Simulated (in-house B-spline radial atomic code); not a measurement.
# The polonium ion Po⁶⁺: [He] 2s1 (2p1/2)2 (2p3/2)3 3s2 3p6 3d10 4s2 4p6 4d10 4f14 5s2 5p6 5d10 6s2 (with a hole in an inner shell)

Method: Dirac-Hartree-Fock, average of the jj configuration, Fermi nucleus of rms radius 5.5628 fm. Calculated with a radial B-spline atomic code at the basis-set limit.

Effective charges: Z_r = [3n² - l(l+1)]/(2<r>) from the radius, Z_e = n√(-2ε) from the energy, and Slater's rules. Values are occupation-weighted means over j. An effective charge above Z reflects the relativistic contraction of the inner shells.

```tsv
shell	electrons	ε (eV)	<r> (bohr)	Z_r	Z_e	Slater
1s	2	-94561	0.01553	96.58	83.37	83.70
2s	1	-17622	0.06439	93.18	71.98	80.55
2p	5	-15477	0.05807	86.10	67.45	80.55
3s	2	-4473.3	0.1654	81.62	54.40	74.45
3p	6	-3796.6	0.1665	75.09	50.11	74.45
3d	10	-3052.7	0.1513	69.41	44.94	64.85
4s	2	-1161.5	0.3622	66.27	36.96	58.25
4p	6	-928.73	0.3827	60.10	33.05	58.25
4d	10	-639.98	0.3982	52.74	27.43	46.85
4f	14	-322.24	0.4041	44.54	19.47	35.45
5s	2	-291.89	0.7873	47.63	23.16	28.35
5p	6	-219.27	0.877	41.62	20.07	28.35
5d	10	-126.64	1.051	32.82	15.25	14.85
6s	2	-87.236	1.732	31.18	15.19	10.35
```

The least bound orbital is 6s1/2 at -87.24 eV, and it is also the most diffuse (<r> = 1.732 bohr). The part-filled 2s shell lies below the filled 6s shell in orbital energy.

For the 1s electron the small component carries 10.3 % of the norm, the zero-frequency Breit interaction raises the level by 356 eV, self-energy by 244.6 eV, and vacuum polarisation lowers it by 53.81 eV.

Time and hardware: the run behind this took 1.4 s of wall time on one thread (processor not recorded).
